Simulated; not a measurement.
Tc0.5-, 43.5 electrons, occupied as [Kr] 5s2 4d(up 5, down 0.5) (fractional occupations, a model configuration).

Method: scalar-relativistic Kohn-Sham, BLYP, spin-polarised, spherical densities, finite nucleus; Fermi nuclear charge, rms radius 4.4112 fm; computed with a radial shooting solver on a logarithmic mesh with Libxc functionals.

Energy parts (hartree):
total: -4286.25772
kinetic: 4425.96538
electron-nucleus: -10336.90450
Hartree: 1753.70868
exchange-correlation: -129.02729

Orbitals (lengths in bohr, moments of r in powers of bohr; <r^-3> diverges for s and p1/2):
orbital  occ.  eigenvalue (hartree)      <r>      <r^4>  <r^-3>     <r^2>
1s up       1             -766.8306  0.03428  6.518e-06       -  0.001586
1s down     1             -766.8307  0.03428  6.518e-06       -  0.001586
2s up       1             -109.2427   0.1496   0.001197       -   0.02638
2s down     1             -109.2234   0.1496   0.001197       -   0.02638
2p up       3             -97.76263   0.1304  0.0008575    2770   0.02076
2p down     3             -97.74805   0.1303  0.0008572    2771   0.02076
3s up       1             -18.85652   0.4156    0.06048       -    0.1978
3s down     1             -18.84608   0.4155    0.06039       -    0.1977
3p up       3             -15.09011   0.4165    0.06630   468.3    0.2018
3p down     3             -15.07837   0.4165    0.06615   468.0    0.2017
3d up       5              -8.99257   0.3992    0.07048   62.68    0.1913
3d down     5              -8.97460   0.3991    0.07011   62.66    0.1911
4s up       1              -2.54643    1.061      2.465       -     1.275
4s down     1              -2.45170    1.056      2.439       -     1.266
4p up       3              -1.52123    1.178      4.043   69.39     1.591
4p down     3              -1.42050    1.175      4.063   70.43     1.587
4d up       5              -0.11447    1.769      35.76   4.629     3.907
4d down   0.5              -0.02482    1.959      80.87   4.202     5.096
5s up       1              -0.07625    3.502      374.8       -     14.37
5s down     1              -0.04766    3.855      591.3       -     17.62

The highest occupied level is 4d down at -0.675 eV. The electron density at the nucleus is 1.023e+05 e/bohr^3 (large components only).

Cost: the run behind this took 0.29 s of wall time on one thread (processor not recorded).
